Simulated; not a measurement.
Species: U33+. Configuration: [Kr] 4d10 4f13. Method: Dirac Kohn-Sham, exchange-only PBE, spin-unpolarised, spherical densities, finite nucleus; open shells fill j = l - 1/2 first; Fermi nuclear charge, rms radius 5.8571 fm; computed with a radial shooting solver on a logarithmic mesh with Libxc functionals.

Normalised radial functions P(r) = r R(r) (large component), r in bohr:

r            4s1/2    4p3/2   4f5/2
0.000547    0.1987   0.0021  0.0000
0.0006953   0.2339   0.0032  0.0000
0.000891    0.2752   0.0051  0.0000
0.001133    0.3200   0.0079  0.0000
0.00144     0.3690   0.0123  0.0000
0.001845    0.4226   0.0192  0.0000
0.002346    0.4750   0.0294  0.0000
0.002982    0.5237   0.0449  0.0000
0.003821    0.5638   0.0688  0.0000
0.004858    0.5834   0.1029  0.0000
0.006176    0.5723   0.1519  0.0001
0.007851    0.5160   0.2201  0.0002
0.01006     0.3944   0.3152  0.0005
0.01279     0.2037   0.4326  0.0011
0.01626    -0.0586   0.5701  0.0026
0.02083    -0.3799   0.7155  0.0059
0.02649    -0.6790   0.8230  0.0132
0.03367    -0.8663   0.8401  0.0286
0.04315    -0.8122   0.6873  0.0615
0.05485    -0.4287   0.3190  0.1237
0.06973     0.2424  -0.2458  0.2365
0.08936     0.9726  -0.8668  0.4323
0.1136      1.2770  -1.1938  0.7169
0.1444      0.8216  -0.9354  1.0843
0.1851     -0.3719   0.0050  1.4828
0.2352     -1.5909   1.1673  1.7636
0.2991     -2.1213   1.9198  1.8086
0.3832     -1.7367   1.8595  1.5486
0.4872     -0.9510   1.2124  1.0821
0.6193     -0.3396   0.5309  0.5856
0.7936     -0.0691   0.1394  0.2195
1.009      -0.0079   0.0214  0.0546

4s1/2: eigenvalue -2351.8 eV, 3 radial nodes at r = 0.0155, 0.0644, 0.173 bohr, <r> = 0.316 bohr, 90 % of the charge inside 0.452 bohr. 4p3/2: eigenvalue -1956.2 eV, 2 radial nodes at r = 0.0633, 0.185 bohr, <r> = 0.347 bohr, 90 % of the charge inside 0.500 bohr. 4f5/2: eigenvalue -1331.9 eV, 0 radial nodes, <r> = 0.332 bohr, 90 % of the charge inside 0.507 bohr.

Run time: the calculation behind this took 0.12 s (wall time) on one thread (processor not recorded).
